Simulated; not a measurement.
A set of 12 reactions (isomerisation), with CCSD(T)/CBS values in kJ/mol:

```
                                  reaction      ΔE
         `FCC(F)=C(F)F` → `F/C=C(\F)C(F)F`   -22.8
     `C[CH2][GaH][CH3]` → `C[CH](C)[GaH2]`    43.8
             `FCNC[SiH3]` → `CN([SiH3])CF`   -54.8
               `CC(C)(C)CS` → `CCC(C)(C)S`     0.3
               `FCOC[SiH3]` → `COC[SiH2]F`  -177.2
  `CN[SiH]([SiH3])Cl` → `C[SiH2]N[SiH2]Cl`  -142.6
           `C=CN[SiH2]C` → `CC(=N)C[SiH3]`    65.6
`CN[SiH]([SiH3])Cl` → `CN([SiH3])[SiH2]Cl`   -54.8
   `N/C([SiH3])=C\O` → `C[Si@H]1O[C@@H]1N`   -69.4
                     `CCCCBr` → `CCC(C)Br`   -12.0
            `F[SiH2]C1CO1` → `C=CO[SiH2]F`  -179.3
               `CN1C[AsH]1` → `C1C[AsH]N1`   -27.7
```

Program: an electronic-structure code. Geometries: PBE0-D4/def2-TZVP. ΔE: electronic, gas phase. CCSD(T)/CBS is the MP2 limit (def2-TZVPP, def2-QZVPP) plus CCSD(T) − MP2 in def2-TZVPP, frozen cores. Double bonds are as drawn, so ΔE can hold a change between cis and trans. Functionals use def2-TZVPP. B3LYP here is the variant with VWN-RPA as its local correlation; programs differ in this. For As, Br, Ga outer-core shells are correlated without core-valence functions, which leaves a few kJ/mol of doubt a bond. Scalar relativity is left out up to krypton. Each species was taken in one conformer, which may not be the lowest.

Problem. Give the mean, mean absolute and largest difference (level minus CCSD(T)/CBS, kJ/mol) for: PBE-D4, PBE0-D4, B3LYP-D4, B2PLYP, PBE, PBE0, B3LYP, HF/def2-TZVPP, SCS-MP2/def2-TZVPP, CCSD/def2-TZVPP, HF/def2-QZVPP, MP2/def2-QZVPP, HF/CBS(def2), MP2/CBS(def2). (Estimate.)

Solution. The calculation gave: 
```csv
level,mean,mean absolute,largest
PBE-D4,9.0,10.0,24.5
PBE0-D4,6.0,7.2,18.6
B3LYP-D4,2.8,4.3,8.5
B2PLYP,1.1,1.9,4.4
PBE,9.6,9.9,24.0
PBE0,6.6,7.3,18.4
B3LYP,3.9,5.0,7.6
HF/def2-TZVPP,-3.1,9.4,-24.8
SCS-MP2/def2-TZVPP,-2.0,2.8,-10.9
CCSD/def2-TZVPP,-0.4,2.4,-7.5
HF/def2-QZVPP,-3.8,9.8,-26.4
MP2/def2-QZVPP,-2.4,4.9,-10.7
HF/CBS(def2),-3.9,9.9,-26.6
MP2/CBS(def2),-2.3,5.4,-10.9
```

The largest T1 diagnostic in the set is 0.013, for `C[Si@H]1O[C@@H]1N` (customary mark 0.02).

CCSD(T)/CBS is a level of theory with its own doubt, and the functionals carry their triple-zeta basis error, so these figures describe this set and don't rank the functionals.

Wall-clock times of runs on species here (9 to 18 atoms): PBE-D4/def2-TZVPP single point (23 runs), 1.3 to 8 s each on 2 to 4 threads, plus one NVIDIA H100 GPU for 5 of the runs; B3LYP-D4/def2-TZVPP single point (23 runs), 2.6 to 8.5 s each on 2 to 4 threads, plus one NVIDIA H100 GPU for 5 of the runs; PBE0-D4/def2-TZVP relaxation (23 runs), 8 s to 1.8 min each on 2 to 4 threads, plus one NVIDIA H100 GPU for 5 of the runs; CCSD(T)/def2-TZVPP single point (23 runs), 5.5 s to 5.3 min each on 2 to 4 threads, plus one NVIDIA H100 GPU for 5 of the runs. They ran on various AMD EPYC, Arm Neoverse and Intel Xeon processors (where recorded). Some hosts and some GPUs were shared, so the times are rough. The program was a development build.
